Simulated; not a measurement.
A nudged elastic band was laid between two geometries of FH7OSSi3 (13 atoms, charge 0, multiplicity 1).

Theory: RKS PBE-D4/def2-SVP.

```yaml
movable_images: 5
climbing_image: yes
spring: 5.0 eV/Å²
optimiser: quadratic models (default)
start_path: IDPP
force_threshold: 0.03 eV/Å
iteration_limit: 60
end_points: relaxed
```

First end point:

```xyz
13
Properties=species:S:1:pos:R:3
O -2.195 1.472 -0.029
Si -0.911 0.415 0.004
F -1.144 -0.751 1.150
Si -0.711 -0.606 -2.089
S 0.884 1.468 0.586
Si 1.879 -0.151 1.644
H -2.253 2.087 0.726
H -1.961 -1.356 -2.459
H -0.426 0.448 -3.121
H 0.445 -1.566 -2.028
H 1.818 -1.422 0.846
H 1.292 -0.372 3.007
H 3.305 0.300 1.777
```

Last end point:

```xyz
13
Properties=species:S:1:pos:R:3
O -1.905 0.948 0.171
Si -0.998 -0.320 0.765
F -1.841 -1.122 1.922
Si -0.546 -1.738 -1.042
S 0.760 0.345 1.835
Si 1.789 1.383 0.227
H -2.051 1.688 0.789
H -1.816 -2.166 -1.723
H 0.326 -1.004 -2.025
H 0.193 -2.947 -0.540
H 0.811 2.157 -0.611
H 2.545 0.427 -0.653
H 2.754 2.315 0.898
```

What changes between the two ends?

No bond is made or broken. The dihedral F3–Si2–S5–Si6 goes from 28 to -180°.

Give the energies along the band, and the barrier.

The forces met the threshold. The highest image is number 4 of 0 to 6, 2.6 kcal/mol above the first end and 1.4 kcal/mol above the last; the last end lies 1.2 kcal/mol above the first. A vibrational analysis at the climbing image gives one clearly imaginary mode, 58i cm⁻¹: a first-order saddle point.

```tsv
image	path coordinate (Å)	energy (kcal/mol)	dihedral F3–Si2–S5–Si6 (°)
0	0.00	0.0	28
1	1.27	0.8	46
2	2.54	1.4	64
3	3.81	2.1	93
4	5.08	2.6	125
5	6.55	1.7	155
6	8.02	1.2	-180
```

What is the geometry of the highest image?


```xyz
13
Properties=species:S:1:pos:R:3:forces:R:3
O -1.919 1.634 -0.638 0.00 0.00 0.00
Si -1.186 0.521 0.363 -0.01 0.00 0.00
F -2.253 0.076 1.531 0.00 0.00 0.00
Si -0.777 -1.364 -0.977 0.00 0.00 0.00
S 0.458 1.442 1.434 0.00 0.00 0.00
Si 2.143 0.288 0.713 0.00 0.00 0.00
H -1.975 2.549 -0.305 0.00 0.00 0.00
H -2.113 -1.921 -1.385 0.00 0.00 0.00
H 0.008 -0.985 -2.201 0.00 0.00 0.00
H -0.020 -2.405 -0.200 0.00 0.00 0.00
H 2.161 0.212 -0.789 0.00 0.00 0.00
H 2.138 -1.108 1.268 0.00 0.00 0.00
H 3.355 1.025 1.201 0.00 0.00 0.00
```

What are the harmonic wavenumbers there?

58i, 16, 109, 116, 128, 155, 170, 226, 253, 290, 389, 486, 502, 508, 530, 604, 622, 770, 811, 855, 887, 893, 897, 899, 918, 922, 2160, 2164, 2172, 2181, 2185, 2194, 3744 cm⁻¹.

Time of the run: 3.6 min on 2 threads of AMD EPYC 7R13 Processor (Zen 3), with other jobs on the host, peak memory 0.21 GiB.
